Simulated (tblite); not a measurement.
Species: C8H14Si.
Structure used (GFN2-xTB), in Å, numbered top down from 1:
```xyz
23
C8H14Si angstrom
C      2.8103   -0.4654    0.4304
C      1.9940    0.8156    0.2464
C      0.5221    0.5166    0.2607
C     -0.2653    0.8004    1.3007
Si    -2.0851    0.3539    1.2311
C     -2.1008   -0.4188   -0.5027
C     -1.3338    0.5251   -1.4402
C     -0.0400   -0.1580   -0.9585
C     -0.9053   -1.3787   -0.5933
H      2.5776   -0.9226    1.3897
H      3.8753   -0.2457    0.3997
H      2.5830   -1.1827   -0.3549
H      2.2629    1.2800   -0.7067
H      2.2402    1.5161    1.0474
H      0.1649    1.2866    2.1666
H     -2.4662   -0.6346    2.2472
H     -2.9588    1.5314    1.2908
H     -3.0582   -0.7935   -0.8628
H     -1.4127    1.5965   -1.2584
H     -1.5300    0.3222   -2.4932
H      0.7335   -0.3162   -1.7126
H     -0.9901   -2.0788   -1.4249
H     -0.6223   -1.9224    0.3076
```

Computed with GFN2-xTB (tblite): harmonic, unscaled wavenumbers at the GFN2-xTB geometry, gas phase. Errors from tens to a few hundred cm⁻¹ against measured bands are possible. Modes of hydrogen on silicon can be 10 to 20 % off. One conformer, not necessarily the lowest.

Harmonic wavenumbers (cm⁻¹): 71.2, 96.7, 197.9, 200.0, 246.2, 306.5, 325.6, 342.3, 376.7, 474.5, 513.9, 543.6, 628.1, 641.3, 693.5, 773.3, 777.5, 809.5, 816.0, 834.6, 868.3, 869.2, 971.9, 1004.6, 1010.6, 1029.4, 1036.1, 1064.9, 1075.2, 1078.9, 1113.7, 1122.5, 1144.9, 1167.7, 1228.2, 1230.1, 1238.7, 1248.3, 1262.5, 1271.4, 1315.9, 1349.1, 1409.5, 1482.9, 1486.5, 1495.7, 1500.4, 1505.8, 1659.1, 2218.8, 2228.2, 2950.2, 2955.1, 2966.9, 2970.5, 2978.3, 2979.3, 2986.0, 2989.8, 3029.7, 3033.1, 3038.8, 3040.8.

A = 2400, B = 1088, C = 909.8 MHz; mass 138.086 u (most abundant isotopes); point group C1, symmetry number 1.

Question: Zero-point energy?

Answer: Half the sum of the wavenumbers: 42638 cm⁻¹ = 510.07 kJ/mol.

Question: Give the ideal-gas entropy at 298.15 K and 1 bar in the rigid-rotor, harmonic-oscillator model (classical rotation).

Answer: Translation 170.31, rotation 122.56, vibration 101.12: S = 394.0 J/(mol K).

Question: And Cp and H(298.15 K) − H(0)?

Answer: Cp = 167.75 J/(mol K), of which vibrations give 134.50 (their classical limit is 63 R = 523.8); H(298.15 K) − H(0) = 27.51 kJ/mol without the zero-point energy, 17.59 from vibrations.

Question: Which modes carry the vibrational entropy at 298.15 K?

Answer: 71.2 cm⁻¹: 17.24; 96.7 cm⁻¹: 14.73; 197.9 cm⁻¹: 9.01; 200.0 cm⁻¹: 8.92; 246.2 cm⁻¹: 7.35; 306.5 cm⁻¹: 5.78 J/(mol K); the other 57 give 38.09 together.

Question: What must be added to the electronic energy to get the Gibbs energy at 298.15 K and 1 bar?

Answer: ZPE + [H(298.15 K) − H(0)] − T·S = 510.07 + 27.51 − 117.47 = 420.11 kJ/mol.

Question: How do the functions run with temperature in this model?

Answer: 
| T (K) | S (J/(mol K)) | Cp (J/(mol K)) | H − H(0) (kJ/mol) | G − H(0) (kJ/mol) | ln q(vib) |
| --- | --- | --- | --- | --- | --- |
| 150 | 309.5 | 89.9 | 8.64 | -37.79 | 1.82 |
| 250 | 366.9 | 140.7 | 20.09 | -71.64 | 3.95 |
| 400 | 451.2 | 223.7 | 47.49 | -133.01 | 7.59 |
| 600 | 559.4 | 310.4 | 101.44 | -234.22 | 12.93 |
| 900 | 702.3 | 392.8 | 208.00 | -424.09 | 21.03 |

q(vib) and H(0) count from the zero-point level.

Hindered rotation and anharmonicity are outside this model. Other conformers, if any are populated, would add a mixing term that is left out. The structure is chiral; the term R ln 2 for an equal mix with its mirror image is left out.

Time: 3.8 s. Hardware: an Intel Xeon at 2.50 GHz with one thread, no GPU, shared host. The figure is for the frequency step alone.
